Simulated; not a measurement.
Species: the polonium ion Po16+. Configuration: [Xe] 4f14 (the NIST ground configuration). Method: scalar-relativistic Kohn-Sham, PBE, spin-polarised, spherical densities, finite nucleus; Fermi nuclear charge, rms radius 5.5628 fm; computed with a radial shooting solver on a logarithmic mesh with Libxc functionals.

Normalised radial functions P(r) = r R(r), r in bohr:

r              4d
0.002582   0.0005
0.003852   0.0013
0.005747   0.0038
0.008573   0.0108
0.01279    0.0300
0.01908    0.0795
0.02846    0.1954
0.04246    0.4268
0.06335    0.7751
0.0945     1.0373
0.141      0.7210
0.2103    -0.4462
0.3138    -1.6090
0.4681    -1.5412
0.6927    -0.6716
1.033     -0.1152
1.542     -0.0055
2.3       0.0000

4d: eigenvalue -779.68 eV, 1 radial node at r = 0.185 bohr, <r> = 0.412 bohr, 90 % of the charge inside 0.611 bohr.

Time and hardware: the calculation behind this took 0.26 s of wall time on one thread (processor not recorded).
